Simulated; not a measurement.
Task: These are the eigenvalues of the occupied orbitals of an atom or ion with whole-number occupations (eV). All-electron calculation, scalar-relativistic Kohn-Sham, BLYP, spin-unpolarised, spherical densities, point nucleus. Program: a radial shooting solver on a logarithmic mesh with Libxc functionals.

orbital  eigenvalue
1s        -143036.0
2s        -27662.20
2p        -22177.15
3s        -7186.147
3p        -5694.517
3d        -4577.534
4s        -1937.945
4p        -1453.273
4d        -1027.773
4f        -597.4153
5s        -468.3459
5p        -312.9643
5d        -167.1391
6s         -89.3808
6p         -52.9009
5f         -34.6274

Which element is it, and in what charge state? The configuration may be excited.

Result: Z = 100, fermium, charge +3: Fm3+ in [Rn] 5f11. The list shows which subshells hold electrons but not how many an open one holds; the 1s level, -5256.5 hartree, gives Z - s = 102.5 by -(Z - s)^2/2, which with screening and relativity narrows Z to a few neighbours, and the depths of the outer levels then fix element, charge and occupations together.

Cost: the calculation behind this took 0.11 s (wall time) on one thread (processor not recorded).
